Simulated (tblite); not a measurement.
C₇H₉ClNS (charge +1).
Geometry (GFN2-xTB, Å), atoms numbered from 1 in this order:
```
atom  x, y, z in Å
C1     2.642   -0.841    0.840
C2     2.047   -0.047   -0.029
C3     1.019   -0.523   -1.037
C4    -0.227    0.268   -0.909
S5    -0.653    1.532   -1.979
C6    -2.078    1.871   -1.032
Cl7   -3.165    3.106   -1.440
C8    -2.142    1.018    0.026
N9    -1.102    0.137    0.080
C10   -0.973   -0.852    1.124
H11    3.396   -0.469    1.512
H12    2.428   -1.896    0.900
H13    2.290    1.003   -0.088
H14    0.823   -1.587   -0.882
H15    1.424   -0.387   -2.042
H16   -2.916    1.001    0.771
H17   -1.771   -0.721    1.850
H18   -0.009   -0.746    1.623
H19   -1.041   -1.857    0.704
```

All values are computed: GFN2-xTB (tblite) harmonic vibrations without scaling, gas phase. Errors from tens to a few hundred cm⁻¹ against measured bands are possible. One conformer, not necessarily the lowest.

Harmonic wavenumbers (cm⁻¹): 40.6, 68.3, 100.4, 118.7, 180.7, 193.2, 199.2, 258.8, 354.1, 375.6, 385.0, 439.7, 489.5, 544.2, 574.3, 619.5, 689.9, 755.4, 778.0, 871.1, 914.9, 919.5, 932.9, 997.8, 1026.2, 1053.6, 1088.4, 1102.5, 1146.1, 1174.3, 1198.6, 1251.9, 1277.7, 1358.8, 1394.4, 1401.7, 1423.3, 1430.4, 1445.5, 1478.0, 1509.2, 1701.3, 2980.6, 2993.7, 3007.9, 3018.7, 3068.7, 3083.2, 3106.2, 3143.5, 3148.4.

A = 2325, B = 543.8, C = 471.8 MHz; mass 174.014 u (most abundant isotopes); point group C1, symmetry number 1.

Task: What is the zero-point energy?

Result: Half the sum of the wavenumbers: 31407 cm⁻¹ = 89.80 kcal/mol.

Task: What is S at 298.15 K and 1 bar for an ideal gas of classical rigid rotors and harmonic oscillators?

Result: Translation 41.40, rotation 30.67, vibration 32.58: S = 104.6 cal/(mol K).

Task: And Cp and H(298.15 K) − H(0)?

Result: Cp = 41.21 cal/(mol K), of which vibrations give 33.26 (their classical limit is 51 R = 101.3); H(298.15 K) − H(0) = 7.46 kcal/mol without the zero-point energy, 5.09 from vibrations.

Task: What must be added to the electronic energy to get the Gibbs energy at 298.15 K and 1 bar?

Result: ZPE + [H(298.15 K) − H(0)] − T·S = 89.80 + 7.46 − 31.20 = 66.06 kcal/mol.

Task: How do the functions run with temperature in this model?

Result: 
```tsv
T (K)	S (cal/(mol K))	Cp (cal/(mol K))	H − H(0) (kcal/mol)	G − H(0) (kcal/mol)	ln q(vib)
100	73.1	20.1	1.37	-5.94	2.00
200	90.4	30.8	3.93	-14.15	4.95
300	104.9	41.4	7.54	-23.93	7.86
500	130.6	59.9	17.77	-47.54	13.52
800	162.9	77.0	38.56	-91.74	21.50
1000	180.9	84.3	54.73	-126.16	26.38
```

q(vib) and H(0) count from the zero-point level.

Task: Which modes carry the vibrational entropy at 298.15 K?

Result: 40.6 cm⁻¹: 5.23; 68.3 cm⁻¹: 4.20; 100.4 cm⁻¹: 3.45; 118.7 cm⁻¹: 3.12; 180.7 cm⁻¹: 2.32; 193.2 cm⁻¹: 2.20 cal/(mol K); the other 45 give 12.06 together.

Task: Blend soft modes into free rotors: weight 1/[1 + (100 cm⁻¹/ν̃)⁴] for the oscillator and the rest for a rotor with moment μB/(μ + B), μ = h/(8π²ν), B = 10⁻⁴⁴ kg m². What vibrational entropy results?

Result: 29.92 cal/(mol K) in place of 32.58, which changes −T·S at 298.15 K by +0.79 kcal/mol.

Hindered rotation and anharmonicity are outside this model. Other conformers, if any are populated, would add a mixing term that is left out. The structure is chiral; the term R ln 2 for an equal mix with its mirror image is left out.

Timing: the GFN2-xTB harmonic vibrations run behind this (19 atoms in its input) needed 1 s of wall time on one thread of Arm Neoverse V1. The host was shared with other jobs.
